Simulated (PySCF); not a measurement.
C3H6Br2Si (SMILES C=C[Si](C)(Br)Br), singlet, geometry from GFN2-xTB; CASSCF(4,3)/STO-3G (PySCF).

A correct input:

Here is a job for PySCF.
```python
from pyscf import gto, scf, mcscf
import numpy

mol = gto.M(
    atom='''
C     2.58398467   -1.80128766   -0.43819578
C     1.86110502   -0.74558037   -0.77670071
Si    0.07209838   -0.50448380   -0.26141336
C    -1.06750638   -1.98590642   -0.53817727
Br   -0.71297925    1.25618265   -1.39732507
Br   -0.01491260    0.04716704    1.90929654
H     2.18446356   -2.60207774    0.16354167
H     3.61237495   -1.91299083   -0.74228951
H     2.31428533    0.03194243   -1.37876078
H    -2.08457041   -1.76118757   -0.22504031
H    -1.09582491   -2.26539825   -1.58767365
H    -0.72939119   -2.84810748    0.02945045
''',
    basis='sto-3g',
    verbose=3,
)

mf = scf.RHF(mol)
mf.kernel()
mc = mcscf.CASSCF(mf, 3, 4)
mc.fix_spin_(ss=0.0)
mc.kernel()
occ = numpy.linalg.eigvalsh(mc.fcisolver.make_rdm1(mc.ci, mc.ncas, mc.nelecas))[::-1]
ss = mc.fcisolver.spin_square(mc.ci, mc.ncas, mc.nelecas)[0]
print('natural occupations', occ.round(4), ' <S^2>', round(ss, 4))
```

It converges to -5490.78076 Eh.

Edit:
```diff
 mf.kernel()
-mc = mcscf.CASSCF(mf, 3, 4)
+mc = mcscf.CASSCF(mf, 3, 5)
 mc.fix_spin_(ss=0.0)
```

Problem. What does the program do after this edit?

Solution. The active electrons leave an odd number for the core. The run stops with an error: `AssertionError`.

Edit:
```diff
 mf.kernel()
-mc = mcscf.CASSCF(mf, 3, 4)
+mc = mcscf.CASSCF(mf, 67, 4)
 mc.fix_spin_(ss=0.0)
```

Problem. What does the program do after this edit?

Solution. The active space reaches past the basis. The run stops with an error: `AssertionError`.
